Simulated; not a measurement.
Reaction (formal exchange of groups at the Si–Al bond): `[AlH2][S][AlH][SiH3]` + `C[AsH][SiH3]` → `[SiH3]C[AsH][SiH3]` + `[AlH2][S][AlH2]`

Calculated with an electronic-structure code (gas phase, PBE0-D4/def2-TZVP geometries, no zero-point term in ΔE). CBS: MP2 limit from def2 TZ/QZ plus the TZ coupled-cluster correction, frozen cores. Functionals use def2-TZVPP. B3LYP here is the variant with VWN-RPA as its local correlation; programs differ in this. For As outer-core shells are correlated without core-valence functions, which leaves a few kJ/mol of doubt a bond. Scalar relativity is left out up to krypton. Each species was taken in one conformer, which may not be the lowest. Close contacts that the SMILES don't draw, and that count in the energies: H···Al 2.01 Å in `[AlH2][S][AlH][SiH3]`.

```json
{"level": "PBE-D4", "ΔE (kJ/mol)": "35.3", "difference from CCSD(T)/CBS": "22.2"}
{"level": "r2SCAN-D4", "ΔE (kJ/mol)": "26.1", "difference from CCSD(T)/CBS": "13.0"}
{"level": "PBE0-D4", "ΔE (kJ/mol)": "30.8", "difference from CCSD(T)/CBS": "17.7"}
{"level": "B3LYP-D4", "ΔE (kJ/mol)": "11.9", "difference from CCSD(T)/CBS": "-1.2"}
{"level": "PBE", "ΔE (kJ/mol)": "34.0", "difference from CCSD(T)/CBS": "20.9"}
{"level": "r2SCAN", "ΔE (kJ/mol)": "26.0", "difference from CCSD(T)/CBS": "12.9"}
{"level": "PBE0", "ΔE (kJ/mol)": "29.6", "difference from CCSD(T)/CBS": "16.5"}
{"level": "B3LYP", "ΔE (kJ/mol)": "9.6", "difference from CCSD(T)/CBS": "-3.5"}
{"level": "HF/def2-TZVPP", "ΔE (kJ/mol)": "-12.1", "difference from CCSD(T)/CBS": "-25.2"}
{"level": "MP2/def2-TZVPP", "ΔE (kJ/mol)": "5.4", "difference from CCSD(T)/CBS": "-7.7"}
{"level": "CCSD(T)/def2-TZVPP", "ΔE (kJ/mol)": "13.4", "difference from CCSD(T)/CBS": "0.3"}
{"level": "HF/def2-QZVPP", "ΔE (kJ/mol)": "-12.9", "difference from CCSD(T)/CBS": "-26.0"}
{"level": "MP2/def2-QZVPP", "ΔE (kJ/mol)": "4.9", "difference from CCSD(T)/CBS": "-8.2"}
{"level": "HF/CBS(def2)", "ΔE (kJ/mol)": "-13.0", "difference from CCSD(T)/CBS": "-26.1"}
{"level": "MP2/CBS(def2)", "ΔE (kJ/mol)": "5.1", "difference from CCSD(T)/CBS": "-8.0"}
{"level": "CCSD/CBS(def2)", "ΔE (kJ/mol)": "9.2", "difference from CCSD(T)/CBS": "-3.9"}
{"level": "CCSD(T)/CBS", "ΔE (kJ/mol)": "13.1", "difference from CCSD(T)/CBS": "0"}
```

Largest T1 diagnostic among the species: 0.013.

In def2-TZVPP, CCSD(T) changes the Hartree–Fock value by +25.6 kJ/mol (the triples alone add +3.9 kJ/mol) and MP2 changes it by +17.5 kJ/mol. From PBE to PBE0 (25 % exact exchange), in def2-TZVPP and without D4, ΔE moves by −4.3 kJ/mol.

CCSD(T)/CBS has its own doubt, a few kJ/mol and more with outer-core shells, so smaller differences from it don't rank the levels.

Wall times of runs on species here (7 to 13 atoms): PBE-D4/def2-TZVPP single point (4 runs), 1.6 to 6 s each; PBE0-D4/def2-TZVPP single point (4 runs), 1.9 to 8.5 s each; B3LYP-D4/def2-TZVPP single point (4 runs), 2.9 to 13 s each; MP2/def2-QZVPP single point (4 runs), 11 to 48 s each; PBE0-D4/def2-TZVP vibrational analysis (3 runs), 63 s to 4.4 min each; CCSD(T)/def2-TZVPP single point (4 runs), 18 s to 10 min each. They ran on 2 to 4 threads of Arm Neoverse V1 or Arm Neoverse V2. The hosts were shared, and the program was a development build.
